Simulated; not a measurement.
The aim was a calculation of I3In, charge +1, doublet, at a GFN2-xTB geometry (such geometries of metal compounds can be far from the true shape) (a state made from the parent by changing its charge; the spin is typed, not shown lowest) (all electrons, no relativity) with HF/STO-3G run with an electronic-structure code.

The program was given this input:
Input:
```yaml
crystal:
  periodic: [false, false, false]
  atoms:
    - {symbol: In, position_ang: [-0.00000000, 0.00000000, 0.00000000]}
    - {symbol: I, position_ang: [2.59339744, -0.42076413, -0.82340452]}
    - {symbol: I, position_ang: [-0.95084291, -1.26327639, 2.25405818]}
    - {symbol: I, position_ang: [-1.64255453, 1.68404052, -1.43065366]}
basis:
  gaussian:
    orbitals: STO-3G
hamiltonian:
  xc: hf
total_charge: 1
magnetization: {spin_polarized: true, initial_magnetization: 2}
```

What the program printed (banner, timings and long lists left out):

```
Error: a molecule whose nuclei and cores have a total charge of 208 cannot have a net charge of 1 together with 2 unpaired electrons
```

### Question
Diagnose this run.

### Answer
initial_magnetization was given the multiplicity, not the unpaired electrons. The program stops before any SCF cycle: `Error: a molecule whose nuclei and cores have a total charge of 208 cannot have a net charge of 1 together with 2 unpaired electrons`. Mend: 1.
```diff
 total_charge: 1
-magnetization: {spin_polarized: true, initial_magnetization: 2}
+magnetization: {spin_polarized: true, initial_magnetization: 1}
```
The mended run converges to -26234.94940 Eh.
